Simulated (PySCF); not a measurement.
Delta-SCF ions had no search for a lower state. Excitations are Tamm–Dancoff values on a coarser integration grid. The basis has no diffuse functions, so Rydberg states are missing or too high.

# C9H9BS, SMILES `CB1C=CC=C1c1cccs1` (C–C–C–S torsion 5°) (charge 0, multiplicity 1)

Computed with PySCF with ωB97X-D3(BJ)/def2-TZVP // PBE0-D3(BJ)/def2-SVP.

```
Quantity                                                                           Value
------------------------------------------------  --------------------------------------
HOMO                                                                            -7.78 eV
dipole moment                                                                     0.45 D
HOMO–LUMO gap                                                                    7.09 eV
LUMO                                                                            -0.68 eV
S1 excitation (TDA)                                                              2.49 eV
S1 oscillator strength                                                             0.084
brightest of the four lowest singlets (TDA)                                      4.94 eV
T1 excitation (TDA)                                                              1.30 eV
S1–T1 gap (TDA)                                                                  1.18 eV
vertical ionisation energy (Delta-SCF)                                           7.41 eV
adiabatic ionisation energy (no zero-point term)                                 7.23 eV
hole reorganisation energy (four-point)                                         0.548 eV
vertical electron affinity (Delta-SCF)                                           1.08 eV
adiabatic electron affinity (no zero-point term)                                 1.24 eV
electron reorganisation energy (four-point)                                     0.424 eV
total energy                                                                -771.7225 Ha
cost                                              about 30 core-minutes (a rough figure)
```

```xyz
20

C     -1.8352    -1.5508     0.5941
B     -1.5970    -0.0297     0.3517
C     -2.6572     1.1319     0.3768
C     -1.9904     2.2545     0.0341
C     -0.5407     2.0139    -0.1967
C     -0.2055     0.7119    -0.0162
C      1.1120     0.1415    -0.1529
C      1.5271    -1.1518     0.1162
C      2.9091    -1.3651    -0.1180
C      3.5454    -0.2368    -0.5676
S      2.4659     1.0891    -0.7071
H     -1.3713    -2.1664    -0.1941
H     -2.8938    -1.8281     0.6923
H     -1.3222    -1.8356     1.5324
H     -3.7284     1.1031     0.5829
H     -2.4260     3.2537    -0.0751
H      0.1462     2.8210    -0.4718
H      0.8492    -1.9218     0.4810
H      3.4167    -2.3176     0.0393
H      4.5962    -0.1170    -0.8279
```
Charge 0, spin multiplicity 1.
